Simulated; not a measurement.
Conformers of C₂H₉FSi₂ (`C[SiH2][SiH](C)F`), each relaxed with PBE0-D4/def2-TZVP. CBS adds the triple-zeta coupled-cluster correction to the MP2 limit.

Not all of them had a frequency check.

Conformer A:

Cartesian coordinates in Å:
```
C -1.824 0.152 1.171
Si -0.056 0.790 1.206
Si 1.296 -0.490 -0.223
C 0.729 -0.410 -1.995
F 2.813 0.051 -0.147
H -2.459 0.740 1.837
H -1.869 -0.890 1.493
H -2.241 0.216 0.164
H 0.483 0.734 2.594
H -0.020 2.213 0.763
H 1.329 -1.914 0.222
H 0.710 0.620 -2.359
H -0.281 -0.820 -2.085
H 1.389 -0.992 -2.642
```

Conformer B:

Cartesian coordinates in Å:
```
C -1.911 -0.482 1.637
Si -0.967 -0.696 0.030
Si 0.900 0.720 -0.089
C 1.931 0.455 -1.616
F 1.823 0.448 1.207
H -1.266 -0.700 2.491
H -2.274 0.543 1.740
H -2.770 -1.155 1.677
H -1.847 -0.384 -1.135
H -0.518 -2.110 -0.125
H 0.478 2.148 -0.008
H 2.805 1.111 -1.613
H 2.274 -0.579 -1.688
H 1.340 0.680 -2.509
```

(1) Which is lowest in electronic energy at CCSD(T)/CBS (frozen core, def2 sets), and by how much? (An estimate is asked.)

(2) Give the energies relative to B (kJ/mol) with B3LYP-D4/def2-TZVPP, ωB97M-V/def2-TZVPP, PBE/def2-TZVPP, PBE0/def2-TZVPP, SCS-MP2/def2-TZVPP, SCS-MP2/def2-QZVPP, MP2/CBS(def2). (An estimate is asked.)

## Answers

(1) Computed: B; A lies 1.2 kJ/mol higher. Gaps under about 2 kJ/mol don't settle the order.

(2) The program gave:
| level | A |
| --- | --- |
| B3LYP-D4/def2-TZVPP | 1.3 |
| ωB97M-V/def2-TZVPP | 1.3 |
| PBE/def2-TZVPP | 1.8 |
| PBE0/def2-TZVPP | 1.7 |
| SCS-MP2/def2-TZVPP | 1.1 |
| SCS-MP2/def2-QZVPP | 1.1 |
| MP2/CBS(def2) | 1.1 |

B3LYP here is the variant with VWN-RPA as its local correlation; programs differ in this.

Wall times of runs on species here (14 atoms): PBE0-D4/def2-TZVPP single point (2 runs), 1.9 to 4.1 s each; B97M-V/def2-TZVPP single point, 4.7 s; wB97M-V/def2-TZVPP single point (2 runs), 6.5 to 15 s each; PBE0-D4/def2-TZVP relaxation (2 runs), 13 to 22 s each; PBE0-D4/def2-TZVP vibrational analysis, 1.8 min; CCSD(T)/def2-TZVPP single point (2 runs), 4.3 to 15 min each. They ran on 4 threads of AMD EPYC 9R45 or Arm Neoverse V2. The hosts were shared with other jobs. The program was a development build.
